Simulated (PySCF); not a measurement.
Compound: C3H3Br.
Geometry (PBE0-D3(BJ)/def2-SVP, Å), atoms numbered from 1 in this order:
```xyz
7
C3H3Br angstrom
C     -1.366   -0.189   -0.022
C     -0.062   -0.097   -0.035
C      1.239   -0.002   -0.047
Br     2.154    1.552    0.522
H     -1.965    0.109   -0.890
H     -1.899   -0.569    0.857
H      1.900   -0.804   -0.383
```

The closed-shell ground state was solved at several levels (PySCF, density fitting, gas phase). Relativistic effects, spin–orbit coupling among them, are left out although an element past zinc is present.

```csv
level,basis functions,total energy (Eh),HOMO (eV),LUMO (eV),gap (eV),dipole (D)
B3LYP/pcJ-1 (pcSseg-1 on Br),152,-2689.9771,-6.99,-1.21,5.78,1.53
PBE0/pcSseg-1,107,-2689.4762,-7.27,-1.04,6.23,1.62
```

**Question.** Estimate the row for PBE0/def2-SVPD, a basis of 125 functions; the other rows only guide the guess.

**Answer.** Total energy -2689.3773 Eh, HOMO -7.30 eV, LUMO -1.16 eV, gap 6.14 eV, dipole 1.70 D.

**Question.** Over all these levels, which gives the widest orbital gap and which the narrowest?

**Answer.** PBE0/pcSseg-1 (global hybrid, 25 % exact exchange) has the widest, 6.23 eV, and B3LYP/pcJ-1 (pcSseg-1 on Br) (global hybrid, 20 % exact exchange) the narrowest, 5.78 eV. Functional and basis both differ between the two, so the spread mixes both effects.

**Question.** How far do the dipole and the HOMO energy spread over the levels?

**Answer.** The dipole runs from 1.53 to 1.70 D (mean 1.61 D) and the HOMO from -7.30 to -6.99 eV.

Run times: 3 timed runs behind this (inputs of 7 atoms) took 6 to 18 s of wall time each, on one thread (processor not recorded). Of these: PBE0/pcSseg-1 NMR shielding, 6 s; TDDFT PBE0/def2-SVPD, 18 s. The times give a sense of scale, and aren't a controlled comparison.
